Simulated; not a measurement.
Isolated molecules relaxed with PBE0-D4/def2-TZVP; ΔE leaves out vibrations. CBS: MP2 limit from def2 TZ/QZ plus the TZ coupled-cluster correction, frozen cores. This one scheme is used for every species. DFT in def2-TZVPP. HSE06 is defined as in plane-wave codes. One conformer a species, not always the lowest.

Reaction (formal exchange of groups at a B–Cl bond): `NB(F)Cl` + `C[SiH3]` → `C[SiH2]B(N)F` + HCl

| level | ΔE (kJ/mol) | difference from CCSD(T)/CBS |
| --- | --- | --- |
| revPBE-D4 | 98.8 | -5.7 |
| BLYP-D4 | 101.8 | -2.7 |
| PBE0-D4 | 102.7 | -1.8 |
| r2SCANh-D4 | 110.1 | 5.6 |
| ωB97M-V | 109.9 | 5.4 |
| B2PLYP | 110.5 | 6.0 |
| BLYP | 104.8 | 0.3 |
| HSE06 | 104.9 | 0.4 |
| BHLYP | 115.0 | 10.5 |
| CAM-B3LYP | 110.2 | 5.7 |
| LC-ωPBE | 105.3 | 0.8 |
| RPA@PBE/def2-TZVPP | 101.6 | -2.9 |
| MP2/def2-SVP | 126.4 | 21.9 |
| MP2/def2-TZVPP | 113.2 | 8.7 |
| SCS-MP2/def2-TZVPP | 112.6 | 8.1 |
| MP2/CBS(def2) | 112.5 | 8.0 |
| CCSD(T)/CBS | 104.5 | 0 |

Largest T1 diagnostic among the species: 0.012.

From PBE to PBE0 (25 % exact exchange), in def2-TZVPP and without D4, ΔE moves by +5.3 kJ/mol. Leaving LDA and LC-ωPBE aside and taking each functional with its dispersion term where it has one, the values, not all of them listed here, spread over 14.8 kJ/mol, from PBE-D4 to B97M-V. In def2-TZVPP, CCSD(T) changes the Hartree–Fock value by −18.3 kJ/mol (the triples alone add −1.6 kJ/mol) and MP2 changes it by −10.4 kJ/mol.

CCSD(T)/CBS has its own doubt, a few kJ/mol and more with outer-core shells, so smaller differences from it don't rank the levels.

Wall-clock times of runs on species here (2 to 12 atoms): revPBE-D4/def2-TZVPP single point (4 runs), 0.2 to 2 s each; PBE0-D4/def2-TZVPP single point (4 runs), 0.2 to 2.6 s each; B97M-V/def2-TZVPP single point (4 runs), 0.7 to 6 s each; PBE0-D4/def2-TZVP vibrational analysis (4 runs), 1.5 s to 2 min each. They ran on 2 to 4 threads of Arm Neoverse V2 or Intel Xeon Platinum 8375C (where recorded). Some hosts were shared, and the program was a development build.
